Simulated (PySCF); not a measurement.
The PySCF input:
```python
from pyscf import gto, scf, dft

mol = gto.Mole()
mol.atom = '''
    C     0.003869    0.000665    0.101501
    H     0.000461    0.979088   -0.311393
    H    -0.023676   -0.983080   -0.297611
'''
mol.basis = 'def2-svpd'
mol.charge = 0
mol.spin = 2
mol.verbose = 4
mol.build()

mf = dft.UKS(mol)
mf.xc = 'blyp'
mf = mf.density_fit(auxbasis='def2-universal-jkfit')
mf.kernel()
mf.analyze()
```

**Question.** What does this run give for the HOMO energy, total energy, nuclear repulsion energy, dipole moment, number of basis functions, <S^2>?

**Answer.** 
```json
{
 "HOMO energy": "-5.43 eV",
 "total_energy": "-39.0976 Eh",
 "nuclear_repulsion_energy": "6.2492 Eh",
 "dipole_moment": "0.58 D",
 "number_of_basis_functions": "36",
 "<S^2>": "2.004"
}
```

These values belong to the state on which the SCF converged, which isn't shown to be the lowest.
